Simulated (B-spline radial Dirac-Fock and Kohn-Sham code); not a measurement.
# Relativistic shifts of the levels of Np⁴⁶⁺

System: Np⁴⁶⁺, [Kr] 4d10 4f1.

Both columns are ΔSCF binding energies of the configuration average from an atomic code on a B-spline grid: non-relativistic Hartree-Fock with a point nucleus, and Dirac-Fock with a finite nucleus and the Coulomb interaction alone, averaged over the two j levels with weights 2j+1.

| shell | Hartree-Fock (eV) | Dirac-Fock (eV) | shift (eV) | shift (%) |
| --- | --- | --- | --- | --- |
| 1s | 105445.3 | 121561.7 | +16116.40 | +15.28 |
| 2s | 20205.1 | 24672.0 | +4466.87 | +22.11 |
| 2p | 19596.2 | 21148.4 | +1552.21 | +7.92 |
| 3s | 6681.5 | 7867.4 | +1185.92 | +17.75 |
| 3p | 6389.6 | 6857.3 | +467.75 | +7.32 |
| 3d | 5854.6 | 5844.0 | -10.60 | -0.18 |
| 4s | 3005.9 | 3395.2 | +389.32 | +12.95 |
| 4p | 2867.9 | 3028.8 | +160.87 | +5.61 |
| 4d | 2616.1 | 2627.0 | +10.90 | +0.42 |
| 4f | 2321.9 | 2296.0 | -25.90 | -1.12 |

Relativity binds 1s, 2s, 2p, 3s, 3p, 4s, 4p, 4d more strongly, among those listed most of all 2s in relative terms, and 3d, 4f more weakly, because the contracted s and p shells screen the nucleus better.

Values without a named source are computed, but for edge energies of neutral atoms, which are taken from tables.
